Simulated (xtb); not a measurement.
I4Ta, doublet, geometry from GFN2-xTB (such geometries of metal compounds can be far from the true shape) (the multiplicity is a formal guess). The unpaired electron is spread evenly over two degenerate orbitals, half in each, so no Jahn–Teller distortion shows.

Input for xtb:
```
$ xtb mol.xyz --gfn 1 --uhf 1 --json

# file mol.xyz
5

Ta     0.00000000     0.00000000    -0.00000000
I      2.14803797    -0.62112321    -1.53592236
I      0.80329252     0.39491315     2.56079741
I     -1.16152379     2.26305335    -0.94253416
I     -1.78980670    -2.03684329    -0.08234089
```

Task: Predict the total energy from xtb with GFN1-xTB.

Result: -17.931421 Ha

Task: Give the dipole moment at the level GFN1-xTB.

Result: 0.00 D

Task: What Mulliken charges in atom order does GFN1-xTB give?

Result: Ta1 0.22, I2 -0.05, I3 -0.05, I4 -0.05, I5 -0.05
